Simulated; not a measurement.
CH7FSi2, SMILES `C[SiH2][SiH2]F`. Charge 0, multiplicity 1.

```
atom   x (Å)   y (Å)   z (Å)
  C1  -1.466  -0.564  -0.757
 Si2   0.359  -0.134  -0.784
 Si3   1.107   0.603   1.312
  F4   0.246   1.884   1.772
  H5  -2.062   0.307  -0.476
  H6  -1.797  -0.902  -1.741
  H7  -1.667  -1.360  -0.036
  H8   0.634   0.925  -1.795
  H9   1.180  -1.327  -1.141
 H10   0.929  -0.442   2.357
 H11   2.538   1.008   1.289
```

(1) What are the harmonic wavenumbers in cm⁻¹ at PBE0-D4/def2-TZVP (finite differences of forces, unscaled)? (An estimate is asked.)

(2) Is this a minimum?

(3) Give the ideal-gas thermochemistry at 298.15 K and 1 bar (rigid rotor, harmonic oscillator; point group C1, symmetry number 1).

(4) Rotational constants (cm⁻¹)?

Results:

(1) The program gave: 52, 110, 153, 203, 393, 417, 496, 619, 680, 715, 746, 845, 851, 885, 913, 928, 953, 1277, 1452, 1452, 2195, 2206, 2209, 2219, 3055, 3142, 3143.

(2) Yes, all 27 modes are real.

(3) Zero-point energy 193.2 kJ/mol; H(298) − E = 214.7 kJ/mol; entropy 350.6 J/(mol·K), of which translation 165.5, rotation 111.8, vibration 73.3; G(298) − E = 110.2 kJ/mol. Modes under 100 cm⁻¹ are hindered rotations or soft bends, so the harmonic entropy is rough.

(4) 0.2465, 0.07412, 0.06406.

Wall times of runs on this molecule (11 atoms): PBE0-D4/def2-TZVP relaxation, 19 s; PBE0-D4/def2-TZVP vibrational analysis, 95 s. They ran on 4 threads of AMD EPYC 7B13. The hosts were shared, so the times are rough. The program was a development build.
